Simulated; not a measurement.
The structure below was handed to an optimiser as a first guess. W(O)2F2 (intended: bonds W1–O2, W1–O3, W1–F4, W1–F5), every atom displaced at random, sigma 0.20 A.

```xyz
5

W      0.0103    -0.2763    -0.0530
O      1.3383    -0.4539    -1.1238
O      0.6129     0.0859     1.8974
F     -0.5761     1.6380    -0.3778
F     -1.3855    -0.9937    -0.3429
```
Charge 0, spin multiplicity 3.

Describe the outcome of relaxing it with PBE/def2-TZVP with def2 ECPs, unrestricted.

After 17 energy evaluations the energy has fallen by 275.9 kJ/mol and the intended bonds are there. The end point (C2): minimum.

Final geometry:
```xyz
5

W     -0.0054     0.0014    -0.0017
O      1.3821    -0.7990    -0.8012
O      0.9499     0.1977     1.4996
F     -0.8795     1.6635    -0.1221
F     -1.4472    -1.0636    -0.5746
```

At the end point <S²> = 2.01. On the way the run lingered on a plateau 26.61 kJ/mol above its end. Spin–orbit coupling is left out, which matters for heavy atoms. The multiplicity was held at 3; other spin states were not compared, and one may lie lower. Bonds are judged by distance (1.2 times the sum of covalent radii, 1.32 for bridging hydrogen, 1.5 where pieces are held stiffly; atoms across a flat four-ring of two O, N, S or halogen bridges, and doubly bridged s-block atoms, are not joined).
